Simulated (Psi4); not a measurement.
C$_{4}$H$_{11}$As, charge +1, doublet, at the geometry of the source list (a state made from the parent by changing its charge; the spin is typed, not shown lowest); HF/def2-SV(P) (Psi4).

Psi4 was given this input:
```
memory 2 GB

molecule mol {
1 2
C    -0.087400    1.168800    0.761600
C     0.008200   -0.094900   -0.083600
C    -0.105000   -1.324500    0.813300
C    -1.109400   -0.107100   -1.122300
As    1.773000   -0.196900   -1.066200
H    -1.037600    1.200900    1.296900
H    -0.022600    2.058900    0.133800
H     0.717700    1.202800    1.496600
H    -0.025700   -2.240600    0.222600
H    -1.055400   -1.335100    1.343900
H     0.698400   -1.327200    1.552400
H    -1.060600   -1.016300   -1.727100
H    -1.019500    0.754200   -1.789500
H    -2.088800   -0.067000   -0.641700
H     1.818900    1.275200   -1.361100
H     2.595800    0.048900    0.170400
}

set {
  basis def2-sv(p)
  reference rohf
}

energy('scf')
print_variables()
```

Problem. Write the output that Psi4 gives for this input, abridged.

Solution. 
```
   => Loading Basis Set <=

    Name: DEF2-SV(P)
    Role: ORBITAL
    Keyword: BASIS

         ---------------------------------------------------------
                                   SCF
               by Justin Turney, Rob Parrish, Andy Simmonett
                          and Daniel G. A. Smith
                             ROHF Reference
         ---------------------------------------------------------

  ==> Geometry <==

    Molecular point group: c1
    Full point group: C1

    Geometry (in Angstrom), charge = 1, multiplicity = 2:

       Center              X                  Y                   Z               Mass
    ------------   -----------------  -----------------  -----------------  -----------------
         C           -0.959213053073     1.306743010545     1.319409478817    12.000000000000
         C           -0.863613053073     0.043043010545     0.474209478817    12.000000000000
         C           -0.976813053073    -1.186556989455     1.371109478817    12.000000000000
         C           -1.981213053073     0.030843010545    -0.564490521183    12.000000000000
         AS           0.901186946927    -0.058956989455    -0.508390521183    74.921594570000
         H           -1.909413053073     1.338843010545     1.854709478817     1.007825032230
         H           -0.894413053073     2.196843010545     0.691609478817     1.007825032230
         H           -0.154113053073     1.340743010545     2.054409478817     1.007825032230
         H           -0.897513053073    -2.102656989455     0.780409478817     1.007825032230
         H           -1.927213053073    -1.197156989455     1.901709478817     1.007825032230
         H           -0.173413053073    -1.189256989455     2.110209478817     1.007825032230
         H           -1.932413053073    -0.878356989455    -1.169290521183     1.007825032230
         H           -1.891313053073     0.892143010545    -1.231690521183     1.007825032230
         H           -2.960613053073     0.070943010545    -0.083890521183     1.007825032230
         H            0.947086946927     1.413143010545    -0.803290521183     1.007825032230
         H            1.723986946927     0.186843010545     0.728209478817     1.007825032230

  Running in c1 symmetry.

  Rotational constants: A =      0.14797  B =      0.06509  C =      0.06502 [cm^-1]
  Rotational constants: A =   4435.96090  B =   1951.33750  C =   1949.37084 [MHz]
  Nuclear repulsion =  368.309166842022023

  Charge       = 1
  Multiplicity = 2
  Electrons    = 67
  Nalpha       = 34
  Nbeta        = 33

  ==> Algorithm <==

  SCF Algorithm Type is DF.
  DIIS enabled.
  MOM disabled.
  Fractional occupation disabled.
  Guess Type is SAD.
  Energy threshold   = 1.00e-06
  Density threshold  = 1.00e-06
  Integral threshold = 1.00e-12

  ==> Primary Basis <==

  Basis Set: DEF2-SV(P)
    Blend: DEF2-SV(P)
    Number of shells: 58
    Number of basis functions: 110
    Number of Cartesian functions: 117
    Spherical Harmonics?: true
    Max angular momentum: 2

   => Loading Basis Set <=

    Name: (DEF2-SV(P) AUX)
    Role: JKFIT
    Keyword: DF_BASIS_SCF

  ==> Integral Setup <==

  SCF_SUBTYPE=INCORE selected. In-core MEM_DF algorithm will be used.
  Using in-core AOs.

  ==> MemDFJK: Density-Fitted J/K Matrices <==

    J tasked:                   Yes
    K tasked:                   Yes
    wK tasked:                   No
    Algorithm:                 Core
    Schwarz Cutoff:           1E-12
    Mask sparsity (%):       0.7603
    Fitting Condition:        1E-10

   => Auxiliary Basis Set <=

  Basis Set: (DEF2-SV(P) AUX)
    Blend: DEF2-UNIVERSAL-JKFIT
    Number of shells: 226
    Number of basis functions: 764
    Number of Cartesian functions: 947
    Spherical Harmonics?: true
    Max angular momentum: 5

  Minimum eigenvalue in the overlap matrix is 2.0450165279E-03.
  Reciprocal condition number of the overlap matrix is 3.0007304080E-04.
    Using symmetric orthogonalization.

  ==> Pre-Iterations <==

  SCF Guess: Superposition of Atomic Densities via on-the-fly atomic UHF (no occupation information).

   -------------------------
    Irrep   Nso     Nmo
   -------------------------
     A        110     110
   -------------------------
    Total     110     110
   -------------------------

  ==> Iterations <==

                           Total Energy        Delta E     RMS |[F,P]|

   @DF-ROHF iter SAD: -2387.64733957732551   -2.38765e+03   0.00000e+00
   @DF-ROHF iter   1: -2390.50111121036480   -2.85377e+00   1.23512e-02 DIIS
   @DF-ROHF iter   2: -2391.06984840271343   -5.68737e-01   8.05489e-03 DIIS
   @DF-ROHF iter   3: -2391.32325630313107   -2.53408e-01   4.45820e-04 DIIS
   @DF-ROHF iter   4: -2391.32762009905446   -4.36380e-03   2.25149e-04 DIIS
   @DF-ROHF iter   5: -2391.32853193484016   -9.11836e-04   8.20459e-05 DIIS
   @DF-ROHF iter   6: -2391.32882630442919   -2.94370e-04   4.68973e-05 DIIS
   @DF-ROHF iter   7: -2391.32893599593035   -1.09692e-04   2.37731e-05 DIIS
   @DF-ROHF iter   8: -2391.32898360537138   -4.76094e-05   9.09097e-06 DIIS
   @DF-ROHF iter   9: -2391.32898946189562   -5.85652e-06   3.31502e-06 DIIS
   @DF-ROHF iter  10: -2391.32899015919793   -6.97302e-07   8.10109e-07 DIIS
  Energy and wave function converged.

  ==> Post-Iterations <==

    Orbital Energies [Eh]
    ---------------------

    Doubly Occupied:

       1A   -432.808301     2A    -56.556029     3A    -50.415488
       4A    -50.415149     5A    -50.414852     6A    -11.472831
       7A    -11.399747     8A    -11.390226     9A    -11.389723
      10A     -8.293719    11A     -6.151173    12A     -6.149750
      13A     -6.148696    14A     -2.383222    15A     -2.383087
      16A     -2.381206    17A     -2.379681    18A     -2.377967
      19A     -1.284565    20A     -1.109666    21A     -1.105396
      22A     -1.060921    23A     -0.907934    24A     -0.800967
      25A     -0.794853    26A     -0.785310    27A     -0.734310
      28A     -0.724941    29A     -0.701609    30A     -0.692964
      31A     -0.660339    32A     -0.656459    33A     -0.634228

    Singly Occupied:

      34A     -0.461060

    Virtual:

      35A     -0.067795    36A     -0.057635    37A      0.006552
      38A      0.057026    39A      0.078498    40A      0.080257
      41A      0.091399    42A      0.098496    43A      0.109167
      44A      0.143515    45A      0.146244    46A      0.170540
      47A      0.186929    48A      0.192633    49A      0.201372
      50A      0.263451    51A      0.293988    52A      0.306277
      53A      0.346630    54A      0.363957    55A      0.375777
      56A      0.406462    57A      0.416685    58A      0.445946
      59A      0.518231    60A      0.537640    61A      0.586456
      62A      0.622554    63A      0.639141    64A      0.680818
      65A      0.694993    66A      0.712226    67A      0.734572
      68A      0.749511    69A      0.782568    70A      0.784612
      71A      0.792743    72A      0.798477    73A      0.808191
      74A      0.833621    75A      0.843160    76A      0.853618
      77A      0.864155    78A      0.868348    79A      0.871063
      80A      0.911042    81A      0.967768    82A      1.017730
      83A      1.097316    84A      1.201191    85A      1.212721
      86A      1.509997    87A      1.510683    88A      1.833879
      89A      1.933573    90A      1.937175    91A      1.945372
      92A      2.043398    93A      2.046574    94A      2.167443
      95A      2.173857    96A      2.220124    97A      2.306182
      98A      2.308625    99A      2.315762   100A      2.338740
     101A      2.560330   102A      2.604847   103A      2.608999
     104A      2.818262   105A      2.824057   106A      2.897921
     107A      3.005170   108A      3.007145   109A      3.067121
     110A      3.165269

    Final Occupation by Irrep:
              A
    DOCC [    33 ]
    SOCC [     1 ]
    NA   [    34 ]
    NB   [    33 ]

  @DF-ROHF Final Energy: -2391.32899015919793

   => Energetics <=

    Nuclear Repulsion Energy =            368.3091668420220230
    One-Electron Energy =               -4043.4817129450093489
    Two-Electron Energy =                1283.8435559437891698
    Total Energy =                      -2391.3289901591979287

Computation Completed

Properties will be evaluated at   0.000000,   0.000000,   0.000000 [a0]

Properties computed using the SCF density matrix

 Multipole Moments:

 ------------------------------------------------------------------------------------
     Multipole            Electronic (a.u.)      Nuclear  (a.u.)        Total (a.u.)
 ------------------------------------------------------------------------------------

 L = 1.  Multiply by 2.5417464519 to convert [e a0] to [Debye]
 Dipole X            :         17.2657990          -17.0364245            0.2293745
 Dipole Y            :         -2.3683810            2.4394942            0.0711131
 Dipole Z            :        -10.7560117           10.6913987           -0.0646129
 Magnitude           :                                                    0.2486857

 ------------------------------------------------------------------------------------

  Variable Map:
  ----------------------------------------------------------------------------
  "CURRENT ENERGY"           =>   -2391.328990159198
  "CURRENT REFERENCE ENERGY" =>   -2391.328990159198
  "DD SOLVATION ENERGY"      =>       0.000000000000
  "HF KINETIC ENERGY"        =>    2390.710934724339
  "HF POTENTIAL ENERGY"      =>   -4782.039924883537
  "HF TOTAL ENERGY"          =>   -2391.328990159198
  "HF VIRIAL RATIO"          =>       2.000258523699
  "NUCLEAR REPULSION ENERGY" =>     368.309166842022
  "ONE-ELECTRON ENERGY"      =>   -4043.481712945009
  "PCM POLARIZATION ENERGY"  =>       0.000000000000
  "PE ENERGY"                =>       0.000000000000
  "SCF ITERATION ENERGY"     =>   -2391.328990159198
  "SCF ITERATIONS"           =>      10.000000000000
  "SCF TOTAL ENERGY"         =>   -2391.328990159198
  "TWO-ELECTRON ENERGY"      =>    1283.843555943789

  Array Variable Map:
  ----------------------------------------------------------------------------
  "CURRENT DIPOLE"           =>       0.229374469151 ... -0.064612934406 1 by 3
  "SCF DIPOLE"               =>       0.229374469151 ... -0.064612934406 1 by 3
  "SCF TOTAL ENERGIES"       =>   -2387.647339577326 ... -2391.328990159198 1 by 11
```
